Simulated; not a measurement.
Relaxation of Zn(Et)(OH) (intended: SMILES C[CH2][Zn][OH]; all coordinates scaled by 1.25). Method: PBE0/def2-TZVP, restricted.

Input:
```yaml
crystal:
  periodic: [false, false, false]
  atoms:
    - { symbol: Zn, position_ang: [1.3076, 0.8084, 1.1209] }
    - { symbol: C, position_ang: [0.4442, -0.8319, -0.5828] }
    - { symbol: C, position_ang: [-1.2484, -0.3496, -1.3115] }
    - { symbol: H, position_ang: [0.3271, -2.0272, 0.0606] }
    - { symbol: H, position_ang: [1.329, -1.011, -1.5981] }
    - { symbol: H, position_ang: [-1.1834, 0.8235, -1.9962] }
    - { symbol: H, position_ang: [-2.1974, -0.2354, -0.3404] }
    - { symbol: H, position_ang: [-1.6624, -1.3182, -2.1821] }
    - { symbol: O, position_ang: [1.1308, 1.6655, 3.1085] }
    - { symbol: H, position_ang: [1.7527, 2.476, 3.7211] }
basis:
  gaussian: { orbitals: def2-TZVP }
hamiltonian:
  xc: pbe0
magnetization:
  spin_polarized: false
relax:
  f_tol: 0.004
  max_steps: 150
  escape_saddle: false
```

Output:

```
[...]
integrals: 0.10 GiB planned
1316 factors; their error is unknown
mean field: 0.87 GiB planned
mean field evaluation 96: about -52629.2228 eV, gradient 1.5e-4 eV
mean field -52629.22281362 eV, -1934.0882650321 hartree, gradient 1.3e-5 eV, S^2 0.000000; 0 other end points of the search recorded, 0 dependent functions left out
the calculation of the forces begins
reference -52629.22284958 eV, -1934.0882663536 hartree; 28, 28 occupied and 149, 149 virtual orbitals, 1316 factors
relax step  12: F+E_penalty+E_count = -52629.22281362 eV  Δ(F+E_penalty+E_count) = -2.579e-4 eV  max|allowed force component| = 8.735e-3 eV/Å  Δτ_max = 0.0195 Å  (33 SCF iters, accepted)
these checks for a lower state are left out or cut short: starts, cluster_reference, orbital_swaps, neighbouring_geometries, increment
integrals: 0.10 GiB planned
1316 factors; their error is unknown
mean field: 0.87 GiB planned
mean field -52629.22283965 eV, -1934.0882659888 hartree, gradient 1.3e-5 eV, S^2 0.000000; 0 other end points of the search recorded, 0 dependent functions left out
the calculation of the forces begins
reference -52629.22287560 eV, -1934.0882673099 hartree; 28, 28 occupied and 149, 149 virtual orbitals, 1316 factors
relax step  13: F+E_penalty+E_count = -52629.22283965 eV  Δ(F+E_penalty+E_count) = -2.603e-5 eV  max|allowed force component| = 3.721e-3 eV/Å  Δτ_max = 0.0131 Å  (34 SCF iters, accepted)
these checks for a lower state are left out or cut short: starts, cluster_reference, orbital_swaps, neighbouring_geometries, increment
integrals: 0.10 GiB planned
1316 factors; their error is unknown
mean field: 0.87 GiB planned
mean field -52629.22284531 eV, -1934.0882661966 hartree, gradient 1.3e-5 eV, S^2 0.000000; 0 other end points of the search recorded, 0 dependent functions left out
the calculation of the forces begins
reference -52629.22288125 eV, -1934.0882675174 hartree; 28, 28 occupied and 149, 149 virtual orbitals, 1316 factors
relax step  14: F+E_penalty+E_count = -52629.22284531 eV  Δ(F+E_penalty+E_count) = -5.655e-6 eV  max|allowed force component| = 3.390e-2 eV/Å  Δτ_max = 0.0228 Å  (32 SCF iters, accepted)
these checks for a lower state are left out or cut short: starts, cluster_reference, orbital_swaps, neighbouring_geometries, increment
integrals: 0.10 GiB planned
1316 factors; their error is unknown
mean field: 0.87 GiB planned
mean field -52629.22285743 eV, -1934.0882666420 hartree, gradient 1.3e-5 eV, S^2 0.000000; 0 other end points of the search recorded, 0 dependent functions left out
the calculation of the forces begins
reference -52629.22289337 eV, -1934.0882679627 hartree; 28, 28 occupied and 149, 149 virtual orbitals, 1316 factors
relax step  15: F+E_penalty+E_count = -52629.22285743 eV  Δ(F+E_penalty+E_count) = -1.212e-5 eV  max|allowed force component| = 1.221e-2 eV/Å  Δτ_max = 0.0015 Å  (35 SCF iters, accepted)
these checks for a lower state are left out or cut short: starts, cluster_reference, orbital_swaps, neighbouring_geometries, increment
integrals: 0.10 GiB planned
1316 factors; their error is unknown
mean field: 0.87 GiB planned
mean field -52629.22286215 eV, -1934.0882668154 hartree, gradient 1.3e-5 eV, S^2 0.000000; 0 other end points of the search recorded, 0 dependent functions left out
the calculation of the forces begins
reference -52629.22289808 eV, -1934.0882681360 hartree; 28, 28 occupied and 149, 149 virtual orbitals, 1316 factors
relax step  16: F+E_penalty+E_count = -52629.22286215 eV  Δ(F+E_penalty+E_count) = -4.718e-6 eV  max|allowed force component| = 7.937e-4 eV/Å  Δτ_max = 0.0035 Å  (35 SCF iters, accepted)
these checks for a lower state are left out or cut short: starts, cluster_reference, orbital_swaps, neighbouring_geometries, increment
integrals: 0.10 GiB planned
1316 factors; their error is unknown
mean field: 0.87 GiB planned
mean field evaluation 128: about -52629.1461 eV, gradient 6.7e-1 eV
mean field -52629.22286616 eV, -1934.0882669628 hartree, gradient 1.3e-5 eV, S^2 0.000000; 0 other end points of the search recorded, 0 dependent functions left out
the calculation of the forces begins
reference -52629.22290209 eV, -1934.0882682834 hartree; 28, 28 occupied and 149, 149 virtual orbitals, 1316 factors
relax step  17: F+E_penalty+E_count = -52629.22286616 eV  Δ(F+E_penalty+E_count) = -4.011e-6 eV  max|allowed force component| = 1.287e-3 eV/Å  Δτ_max = 0.0083 Å  (34 SCF iters, accepted)
these checks for a lower state are left out or cut short: starts, cluster_reference, orbital_swaps, neighbouring_geometries, increment
integrals: 0.10 GiB planned
1316 factors; their error is unknown
mean field: 0.87 GiB planned
mean field -52629.22285470 eV, -1934.0882665417 hartree, gradient 1.3e-5 eV, S^2 0.000000; 0 other end points of the search recorded, 0 dependent functions left out
the calculation of the forces begins
reference -52629.22289064 eV, -1934.0882678623 hartree; 28, 28 occupied and 149, 149 virtual orbitals, 1316 factors
relax step  18: F+E_penalty+E_count = -52629.22285470 eV  Δ(F+E_penalty+E_count) = +1.146e-5 eV  max|allowed force component| = 3.709e-2 eV/Å  Δτ_max = 0.0206 Å  (33 SCF iters, rejected (line search))
these checks for a lower state are left out or cut short: starts, cluster_reference, orbital_swaps, neighbouring_geometries, increment
integrals: 0.10 GiB planned
1316 factors; their error is unknown
mean field: 0.87 GiB planned
mean field -52629.22286858 eV, -1934.0882670517 hartree, gradient 1.2e-5 eV, S^2 0.000000; 0 other end points of the search recorded, 0 dependent functions left out
the calculation of the forces begins
reference -52629.22290451 eV, -1934.0882683722 hartree; 28, 28 occupied and 149, 149 virtual orbitals, 1316 factors
relax step  19: F+E_penalty+E_count = -52629.22286858 eV  Δ(F+E_penalty+E_count) = -2.419e-6 eV  max|allowed force component| = 5.782e-3 eV/Å  Δτ_max = 0.0085 Å  (34 SCF iters, accepted)
these checks for a lower state are left out or cut short: starts, cluster_reference, orbital_swaps, neighbouring_geometries, increment
integrals: 0.10 GiB planned
1316 factors; their error is unknown
mean field: 0.87 GiB planned
mean field -52629.22286923 eV, -1934.0882670757 hartree, gradient 1.2e-5 eV, S^2 0.000000; 0 other end points of the search recorded, 0 dependent functions left out
the calculation of the forces begins
reference -52629.22290516 eV, -1934.0882683963 hartree; 28, 28 occupied and 149, 149 virtual orbitals, 1316 factors
relax step  20: F+E_penalty+E_count = -52629.22286923 eV  Δ(F+E_penalty+E_count) = -6.533e-7 eV  max|allowed force component| = 6.291e-3 eV/Å  Δτ_max = 0.0050 Å  (34 SCF iters, accepted)
these checks for a lower state are left out or cut short: starts, cluster_reference, orbital_swaps, neighbouring_geometries, increment
integrals: 0.10 GiB planned
1316 factors; their error is unknown
mean field: 0.87 GiB planned
mean field evaluation 160: about -52629.2229 eV, gradient 4.7e-3 eV
mean field -52629.22286976 eV, -1934.0882670953 hartree, gradient 1.2e-5 eV, S^2 0.000000; 0 other end points of the search recorded, 0 dependent functions left out
the calculation of the forces begins
reference -52629.22290570 eV, -1934.0882684158 hartree; 28, 28 occupied and 149, 149 virtual orbitals, 1316 factors
relax step  21: F+E_penalty+E_count = -52629.22286976 eV  Δ(F+E_penalty+E_count) = -5.320e-7 eV  max|allowed force component| = 2.235e-3 eV/Å  Δτ_max = 0.0013 Å  (35 SCF iters, accepted)
integrals: 0.10 GiB planned
1316 factors; their error is unknown
mean field: 0.87 GiB planned
mean field -52629.22286976 eV, -1934.0882670953 hartree, gradient 1.2e-5 eV, S^2 0.000000; 1 other end points of the search recorded, 0 dependent functions left out
the calculation of the forces begins
reference -52629.22290570 eV, -1934.0882684158 hartree; 28, 28 occupied and 149, 149 virtual orbitals, 1316 factors
Total energy: -52629.22290570 eV, -1934.0882684158 hartree
Atom 0 at     0.747239     0.401640     1.170092 Å, force    -0.000126     0.000046    -0.000113 eV/Å
Atom 1 at     0.286592    -0.679942    -0.366639 Å, force     0.000140     0.000004     0.000037 eV/Å
Atom 2 at    -1.001269    -0.286749    -1.087433 Å, force     0.000232    -0.000136    -0.000064 eV/Å
Atom 3 at     0.227280    -1.718020    -0.023010 Å, force    -0.000067     0.000019    -0.000029 eV/Å
Atom 4 at     1.134485    -0.644364    -1.058340 Å, force    -0.000097    -0.000021     0.000090 eV/Å
Atom 5 at    -0.959260     0.734855    -1.473585 Å, force    -0.000054    -0.000040     0.000002 eV/Å
Atom 6 at    -1.872810    -0.344771    -0.430698 Å, force     0.000062    -0.000056     0.000009 eV/Å
Atom 7 at    -1.198061    -0.944255    -1.940867 Å, force    -0.000167     0.000159    -0.000058 eV/Å
Atom 8 at     1.136280     1.300834     2.658856 Å, force     0.001023     0.002235    -0.000036 eV/Å
Atom 9 at     1.499324     2.180872     2.551624 Å, force    -0.000945    -0.002211     0.000163 eV/Å
Dipole moment:     0.022465     0.044844    -0.395844 e Å
```

Vibrations at the relaxed geometry, end of the output:

```
Atom 2 at    -1.001270    -0.286749    -1.087433 Å, force     0.000302    -0.000112    -0.000017 eV/Å
Atom 3 at     0.227280    -1.718020    -0.023010 Å, force    -0.000106     0.000022    -0.000030 eV/Å
Atom 4 at     1.134485    -0.644364    -1.058340 Å, force    -0.000162    -0.000025     0.000070 eV/Å
Atom 5 at    -0.959260     0.734855    -1.473585 Å, force    -0.000141     0.000008    -0.000078 eV/Å
Atom 6 at    -1.872810    -0.344771    -0.430698 Å, force     0.000104    -0.000083     0.000022 eV/Å
Atom 7 at    -1.198061    -0.944255    -1.940867 Å, force    -0.000161     0.000174    -0.000067 eV/Å
Atom 8 at     1.136280     1.300834     2.658856 Å, force     0.000990     0.002340    -0.000018 eV/Å
Atom 9 at     1.499324     2.180872     2.551624 Å, force    -0.000931    -0.002222     0.000148 eV/Å
Dipole moment:     0.022465     0.044844    -0.395845 e Å
Vibrations: 49.37 107.70 132.56 239.30 256.05 515.88 626.89 678.55 721.17 948.33 973.48 1038.06 1216.75 1258.35 1407.30 1449.64 1493.05 1499.82 3032.91 3045.06 3082.51 3094.64 3115.48 3918.02 cm⁻¹, zero-point energy 2.101586 eV
```

Outcome: the intended bonds are there; minimum. Bonds are judged by distance (1.2 times the sum of covalent radii, 1.32 for bridging hydrogen, 1.5 where pieces are held stiffly; atoms across a flat four-ring of two O, N, S or halogen bridges, and doubly bridged s-block atoms, are not joined).
